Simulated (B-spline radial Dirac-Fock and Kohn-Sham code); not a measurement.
# Photoelectron lines of Co⁶⁺ at 200 eV

System: the Co⁶⁺ ion, [Ar] 3d3.

Level of theory: Dirac-Hartree-Slater photoionisation with all multipoles and Dirac-Fock thresholds; an atomic code on a B-spline grid. The asymmetry parameter β is from the dipole term alone. Kinetic energies are from the vacuum level. Open shells are spread statistically over j, without multiplet splitting.

The last column is dσ/dΩ = σ/(4π) · [1 + β P₂(cos θ)] at θ = 0° from the polarisation vector of linearly polarised light.

```
  subshell  electrons  binding (eV)  kinetic (eV)  σ (kb)     β  dσ/dΩ (kb/sr)
M2 (3p1/2)          2         190.2          9.79     377  0.83           54.9
M3 (3p3/2)          4         188.1         11.91     789  0.86            117
M4 (3d3/2)        1.2         126.5         73.51     484  1.06           79.3
M5 (3d5/2)        1.8         126.2         73.79     722  1.07            119
```

Branching ratios of the spin-orbit partners (statistical value in brackets): 3p 2.09 (2.00), 3d 1.49 (1.50).

Values without a named source are computed, but for edge energies of neutral atoms, which are taken from tables.
